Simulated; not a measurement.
Valence configurations of Lr (all share [Rn]). Method: Dirac Kohn-Sham, PBEsol, spin-unpolarised, spherical densities, point nucleus; open shells are shared between the two j in proportion to 2j + 1; computed with a radial shooting solver on a logarithmic mesh with Libxc functionals. Energies are relative to 5f14 7s2 7p1; eigenvalues in eV.

valence	E (eV)	e(5f5/2)	e(5f7/2)	e(6d3/2)	e(6d5/2)	e(7p1/2)
5f14 7s2 7p1	0.000	-15.418	-12.765	-	-	-2.736
5f14 6d1 7s1 7p1	3.648	-14.611	-11.960	-3.044	-2.314	-2.629
5f14 7s1 7p2	4.713	-17.204	-14.547	-	-	-3.507
5f14 7s0.5 7p2.5	7.185	-18.044	-15.386	-	-	-3.845
5f14 6d2 7p1	7.381	-14.028	-11.379	-2.783	-2.102	-2.586
5f14 7p3	9.730	-18.856	-16.197	-	-	-4.160
5f13 6d1 7s2 7p1	12.921	-20.656	-17.887	-4.776	-3.758	-3.023
5f13 7s2 7p2	15.478	-23.690	-20.914	-	-	-4.033
5f13 7s1.5 7p2.5	18.341	-24.524	-21.747	-	-	-4.387
5f13 7s0.5 7p3.5	24.284	-26.121	-23.340	-	-	-5.031

NIST lists [Rn] 5f14 7s2 7p1 as the ground configuration; this level of theory agrees among the configurations tried. The energies are those of spherical spin-averaged densities, not of single terms.

Time and hardware: 10 timed runs behind this took 0.21 to 0.26 s of wall time each (median 0.21 s), on one thread (processor not recorded).
